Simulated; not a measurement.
Q: Coherent X-ray form factor from a spherical all-electron density. All-electron calculation, non-relativistic Kohn-Sham, PBE, spin-polarised, spherical densities, point nucleus. Program: a radial shooting solver on a logarithmic mesh with Libxc functionals.

sin(theta)/lambda (1/angstrom),f0 (electrons)
0.05,74.742
0.1,73.977
0.15,72.739
0.2,71.076
0.25,69.052
0.3,66.741
0.4,61.571
0.5,56.157
0.6,50.963
0.8,42.168
1,35.576
1.25,29.287
1.5,24.205
2,17.168

The species is in the configuration that NIST lists as its ground one. Which atom or ion scatters so?

A: The plutonium ion Pu19+, [Xe] 4f14 5d7. Extrapolating in s^2 from the first two rows gives f0(0) = 75.0, near the electron count 75; among species with that count, the fall with angle is slower the higher Z, and the table is that of Z = 94.

The calculation behind this took 0.24 s of wall time on one thread (processor not recorded).
